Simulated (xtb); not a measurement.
Br$_{4}$Sn, triplet, at a GFN2-xTB geometry (such geometries of metal compounds can be far from the true shape) (a higher spin typed on purpose: for a closed-shell molecule this is an excited state).

Input for xtb:
```
$ xtb mol.xyz --gfn 1 --uhf 2 --etemp 3000 --json

# file mol.xyz
5

Br    -0.97354049     2.40773642    -0.82306941
Sn    -0.00000000     0.00000000     0.00000000
Br    -1.87526805    -1.93047420    -0.42315263
Br     0.59546147     0.12105192     2.65578446
Br     2.25334707    -0.59831415    -1.40956242
```

What does this run give for the partial charges in atom order, dipole moment, total energy (a free energy at this electronic temperature)?


The partial charges in atom order is Br1 -0.08, Sn2 0.34, Br3 -0.08, Br4 -0.08, Br5 -0.08, the dipole moment is 0.00 D and the total energy (a free energy at this electronic temperature) is -18.1212 Eh.
